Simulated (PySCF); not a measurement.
Compound: Ta(C5H4Me)2(OH)2, C12H16O2Ta (doublet state).
Cartesian coordinates in Å at the PBE0-D3(BJ)/def2-SVP level; atoms count from 1:
```xyz
31
C12H16O2Ta angstrom
Ta     0.4553   -0.0283    0.0635
C     -0.6047    1.0864    1.9079
C     -0.6740    2.5775    1.9685
C     -1.5603    0.1911    1.3473
C     -1.1248   -1.1502    1.5603
C      0.0834   -1.0861    2.2915
C      0.4090    0.2675    2.4954
H      0.3223    3.0160    1.8126
H     -1.0496    2.9170    2.9482
H     -1.3472    2.9788    1.1975
H     -2.4871    0.4901    0.8611
H     -1.6391   -2.0572    1.2467
H      0.7056   -1.9382    2.5573
H      1.3178    0.6438    2.9609
C     -0.1298   -1.0356   -2.0649
C      0.0880   -2.4968   -2.2719
C     -1.3069   -0.3921   -1.6105
C     -1.0869    1.0143   -1.5838
C      0.2272    1.2548   -2.0260
C      0.8293   -0.0008   -2.2997
H      1.0121   -2.8130   -1.7647
H      0.1783   -2.7311   -3.3448
H     -0.7484   -3.0830   -1.8660
H     -2.2283   -0.9008   -1.3297
H     -1.8025    1.7725   -1.2694
H      0.7197    2.2238   -2.0733
H      1.8567   -0.1601   -2.6223
O      1.9896    1.2308    0.3088
H      2.8661    0.8952    0.0885
O      1.8565   -1.4588    0.0585
H      2.7113   -1.2382    0.4460
```

Method: PySCF, PBE0-D3(BJ)/def2-SVP geometry optimisation, gas phase, def2 core potentials past Kr.

Masses are those of the commonest isotopes; rigid-rotor values at the optimised geometry. The values belong to one conformer.

Q: What are A, B and C (GHz)?

A: Ia = 598.37, Ib = 959.55, Ic = 1018.12 u·Å²; 505379 MHz·u·Å²/I gives 844.6, 526.7 and 496.4 MHz, that is A = 0.8446, B = 0.5267, C = 0.4964 GHz.

Q: What kind of rotor is it?

A: An asymmetric top; Ray's κ = -0.826.

Q: Is it planar, by Δ = Ic − Ia − Ib?

A: Not planar: Δ = Ic − Ia − Ib = -539.79 u·Å². For a rigid frame Δ = −2 Σ m c², so Σ m c² = 269.89 u·Å² lies off the ab plane: 43.21 from hydrogen and 226.68 from heavier atoms. The atom farthest from that plane is 2.79 Å away.

Q: Give the other two planar moments, Paa and Pbb, and the rms extents of the mass along the axes.

A: Paa = Σ m a² = (Ib + Ic − Ia)/2 = 689.65 and Pbb = Σ m b² = (Ia + Ic − Ib)/2 = 328.47 u·Å². With the mass M = 373.06 u, the rms extents √(P/M) along a, b and c are 1.36, 0.94, 0.85 Å.

Q: Where do the levels up to J = 5 lie, in K?

A: Above 0(0,0), as E/k:
J = 1: 1(0,1) 0.049, 1(1,1) 0.064, 1(1,0) 0.066
J = 2: 2(0,2) 0.147, 2(1,2) 0.161, 2(1,1) 0.165, 2(2,1) 0.211, 2(2,0) 0.211
J = 3: 3(0,3) 0.294, 3(1,3) 0.306, 3(1,2) 0.315, 3(2,2) 0.359, 3(2,1) 0.359, 3(3,1) 0.439, 3(3,0) 0.439
J = 4: 4(0,4) 0.490, 4(1,4) 0.499, 4(1,3) 0.514, 4(2,3) 0.555, 4(2,2) 0.556, 4(3,2) 0.635, 4(3,1) 0.635, 4(4,1) 0.747, 4(4,0) 0.747
J = 5: 5(0,5) 0.733, 5(1,5) 0.741, 5(1,4) 0.763, 5(2,4) 0.800, 5(2,3) 0.803, 5(3,3) 0.881, 5(3,2) 0.881, 5(4,2) 0.993, 5(4,1) 0.993, 5(5,1) 1.136, 5(5,0) 1.136

Q: Which types of transition are allowed, and where do some lines up to J = 5 fall?

A: The dipole components are |μa| = 0.11 D, |μb| = 0.37 D, |μc| = 0.89 D. Intensities carry the squares of the components, which stand as 0.01 : 0.17 : 1.00 (a : b : c). Some lines, for components of 0.1 D or more:

```
type  branch         J(Ka,Kc)   MHz  lower level (cm⁻¹)
   b       Q  1(1,0) ← 1(0,1)   348               0.034
   b       Q  4(2,2) ← 4(1,3)   882               0.357
   b       Q  2(2,0) ← 2(1,1)   956               0.115
   b       Q  5(2,4) ← 5(1,5)  1234               0.515
   b       R  1(1,1) ← 0(0,0)  1341               0.000
   c       Q  3(3,1) ← 3(2,1)  1656               0.250
   b       Q  3(3,0) ← 3(2,1)  1656               0.250
   b       R  2(0,2) ← 1(1,1)  1726               0.045
   a       R  2(1,1) ← 1(1,0)  2076               0.046
   b       R  3(1,2) ← 2(2,1)  2160               0.147
   c       Q  5(4,2) ← 5(3,2)  2324               0.612
   c       Q  5(5,1) ← 5(4,1)  2993               0.690
   b       R  2(2,0) ← 1(1,1)  3063               0.045
   a       R  3(2,2) ← 2(2,1)  3069               0.147
   c       R  3(2,2) ← 2(1,2)  4114               0.112
   b       R  3(2,1) ← 2(1,2)  4124               0.112
   c       R  4(1,3) ← 3(0,3)  4581               0.204
   c       R  3(3,1) ← 2(2,1)  4736               0.147
   b       R  4(2,3) ← 3(1,2)  5000               0.219
   a       R  5(1,5) ← 4(1,4)  5031               0.347
   c       R  5(1,4) ← 4(0,4)  5690               0.340
   b       R  5(2,4) ← 4(1,3)  5963               0.357
   b       R  4(4,0) ← 3(3,1)  6424               0.305
   b       R  5(3,2) ← 4(2,3)  6796               0.386
   c       R  5(5,0) ← 4(4,0)  8113               0.519
   c       R  5(5,1) ← 4(4,1)  8113               0.519
```

For this open shell read J as N, the rotation without spin; fine and hyperfine splittings come on top. PBE0-D3(BJ)/def2-SVP frequencies: not computed here. ⟨S²⟩ = 0.753 (exact for a doublet: 0.75). These are rigid-rotor constants of the computed structure; measured ground-state constants (B0) also hold zero-point vibration. A rigid rotor knows nothing of internal rotation, which can split or shift real lines.

Timing: the PBE0-D3(BJ)/def2-SVP geometry optimisation behind this (31 atoms in its input) needed 77 min of wall time on one thread of Arm Neoverse V1, with a peak memory of 2.3 GiB. The host was shared with other jobs, which can slow a run.
